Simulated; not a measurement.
Reaction (redistribution): `N[AsH][SiH3]` + `BNCC` → `CC[AsH]N` + `BN[SiH3]`

Computed with an electronic-structure code on PBE0-D4/def2-TZVP structures; ΔE is electronic, products minus reactants. CBS: MP2 limit from def2 TZ/QZ plus the TZ coupled-cluster correction, frozen cores. DFT in def2-TZVPP. B3LYP here is the variant with VWN-RPA as its local correlation; programs differ in this. For As outer-core shells are correlated without core-valence functions, which leaves a few kJ/mol of doubt a bond. Scalar relativity is left out up to krypton. Each species was taken in one conformer, which may not be the lowest.

**Question.** Is it downhill or uphill in electronic energy at CCSD(T)/CBS, and by how much? (Best estimate.)

**Answer.** The program gave: Downhill: ΔE = -13.4 kcal/mol.

**Question.** What do these levels give: r2SCAN-D4, B3LYP-D4, ωB97M-V, PBE0, HF/def2-TZVPP, MP2/def2-TZVPP, SCS-MP2/def2-TZVPP, CCSD/def2-TZVPP, CCSD(T)/def2-TZVPP, HF/def2-QZVPP, HF/CBS(def2), CCSD/CBS(def2)? (An estimate is asked.)

**Answer.** The calculation gave: r2SCAN-D4 -11.2, B3LYP-D4 -11.5, ωB97M-V -12.7, PBE0 -9.5, HF/def2-TZVPP -14.9, MP2/def2-TZVPP -15.4, SCS-MP2/def2-TZVPP -15.3, CCSD/def2-TZVPP -13.9, CCSD(T)/def2-TZVPP -13.6, HF/def2-QZVPP -15.1, HF/CBS(def2) -15.2, CCSD/CBS(def2) -13.7 kcal/mol.

Largest T1 diagnostic among the species: 0.012.

From PBE to PBE0 (25 % exact exchange), in def2-TZVPP and without D4, ΔE moves by −1.4 kcal/mol.

Wall times of runs on species here (9 to 12 atoms): PBE0-D4/def2-TZVPP single point (4 runs), 1 to 4 s each; B97M-V/def2-TZVPP single point (3 runs), 3.7 to 12 s each; MP2/def2-QZVPP single point (4 runs), 6 to 32 s each; PBE0-D4/def2-TZVP vibrational analysis (3 runs), 32 s to 2.9 min each. They ran on 2 to 4 threads of Arm Neoverse V1 or Arm Neoverse V2 (where recorded). Some hosts were shared, and the program was a development build.
